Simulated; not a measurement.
Results of a calculation; reference values are marked as such.
Ts-, 118 electrons, occupied as [Rn] 5f14 6d10 7s2 7p6. Level of theory: scalar-relativistic Kohn-Sham, PBE, spin-polarised, spherical densities, finite nucleus; Fermi nuclear charge, rms radius 6.13 fm (estimated from 0.836 A^(1/3) + 0.57 fm); hard spherical wall at 6 bohr (a radial shooting solver on a logarithmic mesh with Libxc functionals).

Local quantities along the radius. ELF = 1/(1 + alpha^2) is the electron localisation function; alpha = (tau - tau_W)/tau_unif compares the Pauli kinetic energy density with that of the uniform gas (summed over spins); s = |grad rho|/(2 (3 pi^2)^(1/3) rho^(4/3)) is the reduced gradient; 4 pi r^2 rho is in e/bohr. tau is taken from the large components.

r (bohr),ELF,alpha,s,4 pi r^2 rho
0.00107,1.000,0.01856,0.9447,95.59
0.001245,1.000,0.02188,0.8988,108.0
0.001438,0.999,0.02589,0.8621,120.2
0.001674,0.999,0.03136,0.8303,133.6
0.001949,0.999,0.03862,0.8056,146.8
0.002269,0.998,0.04846,0.7879,159.6
0.002642,0.996,0.06210,0.7772,171.1
0.003076,0.993,0.08145,0.7733,180.8
0.003581,0.988,0.1096,0.7760,187.8
0.004168,0.978,0.1515,0.7847,191.5
0.004853,0.956,0.2153,0.7978,191.4
0.005649,0.911,0.3134,0.8120,187.4
0.006577,0.823,0.4632,0.8206,180.1
0.007656,0.682,0.6823,0.8123,171.0
0.008913,0.516,0.9678,0.7709,162.0
0.01038,0.388,1.257,0.6827,156.3
0.01208,0.333,1.415,0.5534,156.6
0.01406,0.358,1.339,0.4188,165.3
0.01624,0.448,1.110,0.3275,181.5
0.01891,0.582,0.8483,0.2889,204.6
0.02201,0.695,0.6622,0.3015,228.5
0.02562,0.753,0.5723,0.3465,245.5
0.02983,0.749,0.5791,0.4070,249.0
0.03473,0.671,0.7002,0.4637,237.5
0.04043,0.519,0.9623,0.4828,216.8
0.04706,0.378,1.282,0.4201,199.5
0.05479,0.355,1.347,0.2891,198.2
0.06378,0.466,1.070,0.1982,215.8
0.07426,0.620,0.7832,0.2070,240.1
0.08645,0.692,0.6666,0.2819,249.8
0.1006,0.642,0.7464,0.3724,232.4
0.1172,0.473,1.055,0.4105,198.3
0.1364,0.346,1.374,0.3143,174.5
0.1588,0.420,1.176,0.1792,177.8
0.1834,0.598,0.8204,0.1767,193.7
0.2135,0.696,0.6602,0.2794,193.5
0.2485,0.644,0.7436,0.4194,161.0
0.2893,0.435,1.139,0.5053,115.4
0.3368,0.296,1.544,0.3758,87.17
0.3921,0.430,1.152,0.2004,83.64
0.4565,0.620,0.7831,0.2261,86.75
0.5314,0.638,0.7538,0.3367,79.46
0.6186,0.543,0.9175,0.4334,62.66
0.7202,0.447,1.112,0.4626,46.27
0.8384,0.450,1.107,0.4371,35.29
0.9761,0.523,0.9547,0.4391,28.02
1.136,0.560,0.8858,0.4952,21.77
1.323,0.526,0.9488,0.5717,15.98
1.54,0.467,1.069,0.6302,11.27
1.793,0.442,1.125,0.6526,7.950
2.07,0.476,1.049,0.6558,5.869
2.41,0.558,0.8891,0.6789,4.354
2.806,0.641,0.7491,0.7574,3.191
3.267,0.678,0.6887,0.9293,2.201
3.803,0.646,0.7402,1.285,1.338
4.427,0.502,0.9959,2.135,0.6420
5.154,0.196,2.027,5.580,0.1770

On this mesh the ELF has minima near r = 0.012, 0.055, 0.14, 0.34, 0.72, 1.8 bohr, which separate the shells, and maxima near 0.026 (0.75), 0.086 (0.69), 0.21 (0.70), 0.53 (0.64), 1.1 (0.56), 3.3 (0.68).

Self-consistent cycle (total energy in hartree, residual of the potential): 1: -52896.25018, 2e+01; 2: -52895.58384, 1e+01; 3: -52889.29439, 9e-01; 4: -52888.63685, 2e-01; 5: -52888.63674, 2e-02; 6: -52888.64670, 2e-03; 7: -52888.64713, 2e-04; 8: -52888.64726, 5e-05; 9: -52888.64723, 9e-06; 10: -52888.64723, 3e-06; 11: -52888.64723, 4e-07; 12: -52888.64723, 3e-08; 13: -52888.64723, 1e-08.

The calculation behind this took 0.33 s of wall time on one thread (processor not recorded).
